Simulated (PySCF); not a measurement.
Compound: 1-methyl-1,4-cyclohexadiene, C7H10.
SMILES: `CC1=CCC=CC1`

The closed-shell ground state was solved at several levels (PySCF, density fitting, gas phase, non-relativistic). Isolated species at its PBE0-D3(BJ)/def2-SVP geometry, gas phase.

```json
{"level": "CAM-B3LYP/pcSseg-1", "basis functions": "169", "HOMO (eV)": "-7.76", "LUMO (eV)": "1.71", "gap (eV)": "9.47", "dipole (D)": "0.23"}
{"level": "B3LYP/pcJ-1", "basis functions": "289", "HOMO (eV)": "-6.28", "LUMO (eV)": "0.30", "gap (eV)": "6.58", "dipole (D)": "0.20"}
{"level": "PBE0/pcSseg-1", "basis functions": "169", "HOMO (eV)": "-6.49", "LUMO (eV)": "0.50", "gap (eV)": "6.99", "dipole (D)": "0.24"}
```

Task: Estimate the row for wB97X-D/def2-SVPD, a basis of 220 functions; the other rows only guide the guess.

Result: HOMO -8.29 eV, LUMO 2.22 eV, gap 10.51 eV, dipole 0.23 D.

Task: Over all these levels, which gives the widest orbital gap and which the narrowest?

Result: wB97X-D/def2-SVPD (range-separated hybrid) has the widest, 10.51 eV, and B3LYP/pcJ-1 (global hybrid, 20 % exact exchange) the narrowest, 6.58 eV. Functional and basis both differ between the two, so the spread mixes both effects.

Task: How far do the dipole and the HOMO energy spread over the levels?

Result: The dipole runs from 0.20 to 0.24 D (mean 0.23 D) and the HOMO from -8.29 to -6.28 eV.

Wall time of the runs with 17 atoms in the input: PBE0/pcSseg-1 NMR shielding, 19 s; CAM-B3LYP/pcSseg-1 NMR shielding, 24 s; B3LYP/pcJ-1 indirect spin-spin coupling, 66 s; TDDFT wB97X-D/def2-SVPD, 1.9 min. They ran on one thread (processor not recorded). The times give a sense of scale, and aren't a controlled comparison.
